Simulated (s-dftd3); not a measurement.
C₂H₃, charge +1, singlet, at a GFN2-xTB geometry (a state made from the parent by changing its charge); D3(bj) for tpss (s-dftd3).

The s-dftd3 input:
```
$ s-dftd3 mol.xyz --bj tpss --json dftd3.json --noedisp --grad

# file mol.xyz
5

C      0.67175105    -0.09177650     0.01549365
C     -0.55011152     0.07515777    -0.01268809
H      1.73358218    -0.23684682     0.03998434
H     -1.11487650     1.01897035    -0.05483287
H     -1.34854289    -0.68241113    -0.00198485
```

What the program printed (banner, timings and long lists left out):

```
-----------------------------------
 s i m p l e   D F T - D 3  v1.4.0
-----------------------------------

Rational (Becke-Johnson) damping: tpss-D3(BJ)
---------------------
  s6         1.0000
  s8         1.9435
  s9         0.0000
  a1         0.4535
  a2         4.4752
 alp        14.0000
--------------------

Dispersion energy:      -2.1880549233748E-03 Eh

Gradient norm:           1.0114752509215E-04 Eh/a0
--------------------------------------------------
     #    Z           dE/dx      dE/dy      dE/dz
--------------------------------------------------
     1    6 C     2.969E-05 -4.056E-06  6.847E-07
     2    6 C    -3.137E-05  4.286E-06 -7.235E-07
     3    1 H     7.325E-05 -1.001E-05  1.689E-06
     4    1 H    -3.426E-05  1.600E-05 -1.170E-06
     5    1 H    -3.731E-05 -6.225E-06 -4.801E-07
--------------------------------------------------

Virial:
--------------------------------------------------
      component           x          y          z
--------------------------------------------------
          x       4.775E-04 -6.024E-05  1.085E-05
          y      -6.024E-05  4.463E-05 -2.612E-06
          z       1.085E-05 -2.612E-06  2.881E-07
--------------------------------------------------

[Info] JSON dump of results written to 'dftd3.json'
```
